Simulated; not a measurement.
Te3+, configuration [Kr] 4d9 5s2 5p1 6s1 (not the ground configuration).

Calculated with a radial shooting solver on a logarithmic mesh with Libxc functionals: scalar-relativistic Kohn-Sham, PBE, spin-polarised, spherical densities, point nucleus; open shells are filled with parallel spins first (spin-orbit coupling, left out, can overturn this in heavy ions).

Energy parts (Ry):
total: -13580.60470
kinetic: 14230.19906
electron-nucleus: -32697.45208
Hartree: 5234.52469
exchange-correlation: -347.87637

Orbitals (lengths in bohr, moments of r in powers of bohr; <r^-3> diverges for s and p1/2; r(90%) holds 90 % of the orbital's charge):
orbital  occ.  eigenvalue (Ry)  <r^-3>      <r>  r(90%)   <1/r>
1s up       1        -2328.109       -  0.02781  0.0500   55.58
1s down     1        -2328.104       -  0.02781  0.0500   55.58
2s up       1        -359.9131       -   0.1198   0.185   12.72
2s down     1        -359.8868       -   0.1198   0.185   12.72
2p up       3        -323.4314    5395   0.1048   0.170   12.18
2p down     3        -323.4094    5395   0.1048   0.170   12.19
3s up       1        -74.30859       -   0.3221   0.473   4.546
3s down     1        -74.29309       -   0.3220   0.473   4.546
3p up       3        -62.45279    1021   0.3202   0.481   4.324
3p down     3        -62.43512    1021   0.3201   0.480   4.324
3d up       5        -44.54023   140.7   0.2967   0.466   4.090
3d down     5        -44.51516   140.7   0.2966   0.466   4.090
4s up       1        -15.34373       -   0.7603    1.10   1.832
4s down     1        -15.25745       -   0.7602    1.10   1.833
4p up       3        -11.64219   197.9   0.8136    1.19   1.679
4p down     3        -11.55508   198.0   0.8133    1.19   1.679
4d up       5         -6.21737   20.65   0.9423    1.43   1.404
4d down     4         -6.12748   20.70   0.9411    1.43   1.406
5s up       1         -3.64575       -    1.835    2.62  0.7139
5s down     1         -3.53397       -    1.836    2.63  0.7143
5p up       1         -2.75167   29.12    2.102    3.03  0.6171
5p down     0         -2.64088   29.02    2.107    3.04  0.6158
6s up       1         -1.44956       -    3.842    5.36  0.3378

The highest occupied level is 6s up at -19.722 eV. The configuration is held as typed, so some empty levels lie below it. Summed over all electrons, <r^2> = 46.12 bohr^2, which gives a Langevin (diamagnetic) susceptibility term of -36.5 x 10^-6 cm^3/mol.

Time and hardware: the calculation behind this took 0.25 s of wall time on one thread (processor not recorded).
